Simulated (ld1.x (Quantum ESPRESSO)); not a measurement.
Transferability test, PAW potential for mercury (Hg)

| Property | Result |
| --- | --- |
| Element | mercury |
| Generator | ld1.x (Quantum ESPRESSO) 7.5 |
| Type | PAW |
| Functional | LDA (PZ) |
| Relativity | scalar-relativistic |
| Frozen core | [Kr] 4d10 4f14 |
| Valence charge | 20 |
| Reference configuration | 5s2 5p6 5d10 6s2 6p0 |
| Partial waves | 5s (bound): rcut 1.15, rcutus 1.30 bohr; 6s (bound): rcut 1.15, rcutus 1.30 bohr; 5p (bound): rcut 1.45, rcutus 1.80 bohr; 6p (bound, empty): rcut 1.45, rcutus 1.80 bohr; 5d (bound): rcut 2.10, rcutus 2.40 bohr; 5d channel at 4.5 Ry: rcut 2.10, rcutus 2.40 bohr |
| Local potential | all-electron potential smoothed inside 1.00 bohr (lloc = -1) |
| Core correction | Bessel-smoothed model core inside 0.85 bohr |
| Augmentation charge | PSQ, inside the norm-conserving radii |

Energies are relative to the spin-unpolarised reference configuration 5s2 5p6 5d10 6s2 6p0; without spin polarisation the order of configurations can differ from experiment. Not all tests gave a result: test run stopped at test 4 of 9 (negative rho).

Its overlap operator is not positive definite in a basis up to 400 Ry (lowest eigenvalue p -0.31), so the file is unfit for use: the generalised eigenproblem breaks down once the basis is large enough, and its test numbers describe a broken file.

| valence configuration | charge | ΔE all-electron (eV) | error AE − PS (meV) |
| --- | --- | --- | --- |
| 5s2 5p6 5d10 6s1 6p0 | +1 | 11.048 | -3.8 |
| 5s2 5p6 5d10 6s0 6p0 | +2 | 30.444 | -7.6 |
| 5s2 5p6 5d9 6s0 6p0 | +3 | 66.256 | -197 |

Levels in the configuration 5s2 5p6 5d9 6s0 6p0:

| level | all-electron (eV) | pseudo (eV) |
| --- | --- | --- |
| 5s | -152.871 | -154.289 |
| 5p | -100.849 | -101.799 |
| 5d | -42.761 | -43.127 |

Note: ghost state, extra bound levels that the all-electron valence spectrum of the same l lacks: s at -67.8 eV (p not tested). A true bound ghost makes a file unfit for plane-wave use.

Timing: the run behind this took 2.1 s (wall time) on one thread (processor not recorded).
